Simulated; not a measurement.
Sg4+, configuration [Rn] 5f14 6d2 (the NIST ground configuration).

All-electron calculation, Dirac Kohn-Sham, LDA (Slater exchange, Perdew-Wang correlation), spin-unpolarised, spherical densities, point nucleus; open shells fill j = l - 1/2 first. Program: a radial shooting solver on a logarithmic mesh with Libxc functionals.

Energy parts (eV):
part                       energy
total                 -1110366.30
kinetic                1518197.46
electron-nucleus      -3010888.67
Hartree                 398897.31
exchange-correlation    -16572.40

Orbitals (lengths in bohr, moments of r in powers of bohr; <r^-3> diverges for s and p1/2; r(90%) holds 90 % of the orbital's charge):
orbital,occ.,eigenvalue (eV),r(90%),<r^-3>,<r^2>,<r^4>
1s1/2,2,-165861.0,0.0205,-,0.0001689,8.697e-08
2s1/2,2,-32854.12,0.0715,-,0.002429,0.00001087
2p1/2,2,-31789.95,0.0610,-,0.001612,5.915e-06
2p3/2,4,-23802.09,0.0775,59850,0.002765,0.00001510
3s1/2,2,-8682.579,0.174,-,0.01593,0.0003893
3p1/2,2,-8205.979,0.167,-,0.01409,0.0003215
3p3/2,4,-6298.289,0.197,15830,0.02009,0.0006328
3d3/2,4,-5600.982,0.175,2858,0.01480,0.0003856
3d5/2,6,-5254.355,0.183,1994,0.01634,0.0004609
4s1/2,2,-2422.899,0.362,-,0.07209,0.007438
4p1/2,2,-2201.259,0.361,-,0.07071,0.007323
4p3/2,4,-1669.771,0.418,4508,0.09560,0.01322
4d3/2,4,-1336.815,0.417,787.9,0.09174,0.01282
4d5/2,6,-1246.593,0.432,531.4,0.09902,0.01487
4f5/2,6,-807.7990,0.419,141.6,0.08684,0.01287
4f7/2,8,-781.9024,0.426,129.6,0.09009,0.01379
5s1/2,2,-618.6815,0.712,-,0.2856,0.1137
5p1/2,2,-524.3384,0.735,-,0.3010,0.1283
5p3/2,4,-378.5657,0.854,1227,0.4069,0.2347
5d3/2,4,-244.8742,0.936,188.6,0.4751,0.3352
5d5/2,6,-223.7990,0.976,124.2,0.5159,0.3961
6s1/2,2,-131.0421,1.52,-,1.295,2.376
6p1/2,2,-100.5670,1.68,-,1.541,3.450
6p3/2,4,-74.6423,2.02,204.6,2.233,7.255
5f5/2,6,-71.6367,1.31,21.30,0.8526,1.317
5f7/2,8,-67.9085,1.35,18.98,0.9008,1.482
6d3/2,2,-41.4708,2.70,19.42,3.824,22.42
6d5/2,0,-39.3469,2.82,12.46,4.192,26.79

The highest occupied level is 6d3/2 at -41.471 eV. Summed over all electrons, <r^2> = 45.56 bohr^2, which gives a Langevin (diamagnetic) susceptibility term of -36.1 x 10^-6 cm^3/mol.

Time and hardware: the run behind this took 0.2 s of wall time on one thread (processor not recorded).
